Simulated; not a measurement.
Values are calculated unless marked as measured or tabulated.
All-electron atom: Ac XLII in [Kr] 4d10 4f2 (the NIST ground configuration). Level of theory: scalar-relativistic Kohn-Sham, BLYP, spin-polarised, spherical densities, finite nucleus; open shells are filled with parallel spins first (spin-orbit coupling, left out, can overturn this in heavy ions); Fermi nuclear charge, rms radius 5.6697 fm (a radial shooting solver on a logarithmic mesh with Libxc functionals).

Normalised radial functions P(r) = r R(r), r in bohr:

r	4s up	4d up	4f down
0.001875	0.4133	0.0003	0.0000
0.002384	0.4677	0.0006	0.0000
0.00303	0.5196	0.0010	0.0000
0.003852	0.5632	0.0020	0.0000
0.004897	0.5900	0.0037	0.0000
0.006225	0.5882	0.0069	0.0001
0.007914	0.5431	0.0130	0.0002
0.01006	0.4389	0.0239	0.0004
0.01279	0.2621	0.0437	0.0009
0.01626	0.0091	0.0783	0.0022
0.02067	-0.3028	0.1369	0.0051
0.02649	-0.6319	0.2361	0.0120
0.03367	-0.8603	0.3833	0.0266
0.0428	-0.8732	0.5890	0.0569
0.05441	-0.5624	0.8420	0.1166
0.06917	0.0721	1.0913	0.2272
0.08794	0.8267	1.2303	0.4158
0.1118	1.2883	1.1070	0.7053
0.1421	1.0302	0.5928	1.0911
0.1807	-0.0188	-0.2901	1.5109
0.2297	-1.3359	-1.2681	1.8317
0.292	-2.0938	-1.8945	1.8924
0.3712	-1.8831	-1.8553	1.6072
0.4718	-1.0917	-1.2695	1.0722
0.5998	-0.3999	-0.5908	0.5281
0.7625	-0.0859	-0.1744	0.1769
0.9694	-0.0097	-0.0298	0.0367

4s up: eigenvalue -2776.6 eV, 3 radial nodes at r = 0.0164, 0.0676, 0.180 bohr, <r> = 0.320 bohr, 90 % of the charge inside 0.455 bohr. 4d up: eigenvalue -2150.2 eV, 1 radial node at r = 0.168 bohr, <r> = 0.339 bohr, 90 % of the charge inside 0.495 bohr. 4f down (empty): eigenvalue -1839.0 eV, 0 radial nodes, <r> = 0.317 bohr, 90 % of the charge inside 0.474 bohr.

Cost: the run behind this took 0.2 s of wall time on one thread (processor not recorded).
